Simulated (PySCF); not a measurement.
Gas-phase reaction: 2 Br2 + 2 CF4 + C2F4 ⇌ 4 CF3Br

Computed with PySCF and rigid-rotor harmonic-oscillator thermochemistry at 1 bar. † marks an energy on the PBE0/def2-TZVP geometry and frequencies; other levels use their own. 6-31G* has spherical d functions here. All species are closed-shell singlets. Br: all electrons, no relativistic terms.

PBE0/def2-TZVP gives ΔH°(298 K) = -132 kJ.

Question: What do HF/6-31G*, ωB97M-V/def2-TZVP†, HF/def2-TZVP† give?

Answer: HF/6-31G*: -82 kJ; ωB97M-V/def2-TZVP†: -145 kJ; HF/def2-TZVP†: -73 kJ. For scale, ΔH°(298 K) is -132 kJ at this level, -145 kJ at ωB97M-V/def2-TZVP†, and runs from -185 to 39 kJ over the 20 levels computed († marks an energy on the PBE0/def2-TZVP geometry).
